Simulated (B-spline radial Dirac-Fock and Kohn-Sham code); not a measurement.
Magnetic form factor of the 5d shell of Sg²⁹⁺

System: Sg²⁹⁺ in the configuration 1s2 2s2 2p6 3s2 3p6 3d10 4s2 4p6 4d10 4f14 5s2 5p6 5d9 (predicted ground configuration).

Input file task.json (cfg lists n, l and occupation; rrms is the nuclear radius in fm):

```json
{"items": [{
  "Z": 106,
  "q": 29,
  "cfg": [[1, 0, 2], [2, 0, 2], [2, 1, 6], [3, 0, 2], [3, 1, 6], [3, 2, 10], [4, 0, 2], [4, 1, 6], [4, 2, 10], [4, 3, 14], [5, 0, 2], [5, 1, 6], [5, 2, 9]],
  "A": 269,
  "rrms": 5.9666,
  "do": ["scatter"],
  "s": [0.0, 0.05, 0.06, 0.08, 0.1, 0.12, 0.15, 0.19, 0.24, 0.3, 0.38, 0.47, 0.59, 0.73, 0.91, 1.14, 1.42, 1.77, 2.21, 2.76, 3.45, 4.3, 5.37],
  "pz": [0, 0.1, 0.2, 0.3, 0.4, 0.5, 0.6, 0.8, 1.0, 1.2, 1.4, 1.6, 1.8, 2.0, 2.5, 3.0, 4.0, 5.0, 7.0, 10.0, 15.0, 20.0, 30.0, 40.0, 60.0, 100.0],
  "hv_scatter": [2000, 5000, 8047.8, 30000, 50000, 100000, 500000, 1000000]
}]}
```

Launch: `python xray_run.py task.json out`

Method: Dirac-Fock densities. Computed with a radial finite-basis atomic code. ⟨j_K⟩ is the integral of the 5d radial density with the spherical Bessel function j_K(4πsr), s = sin θ/λ.

```
s (Å⁻¹)     ⟨j0⟩    ⟨j2⟩    ⟨j4⟩
      0   1.0000  0.0000  0.0000
   0.05   0.9926  0.0030  0.0000
   0.06   0.9894  0.0042  0.0000
   0.08   0.9811  0.0075  0.0000
    0.1   0.9707  0.0117  0.0000
   0.12   0.9580  0.0167  0.0001
   0.15   0.9350  0.0257  0.0002
   0.19   0.8975  0.0402  0.0006
   0.24   0.8407  0.0618  0.0014
    0.3   0.7607  0.0911  0.0033
   0.38   0.6404  0.1327  0.0079
   0.47   0.4974  0.1771  0.0167
   0.59   0.3153  0.2223  0.0346
   0.73   0.1433  0.2438  0.0627
   0.91   0.0109  0.2197  0.1012
   1.14  -0.0297  0.1369  0.1324
   1.42   0.0130  0.0377  0.1239
```

Radial moments of the shell: ⟨r²⟩ = 0.4029, ⟨r⁴⟩ = 0.2263, ⟨r⁶⟩ = 0.1623 in powers of bohr.
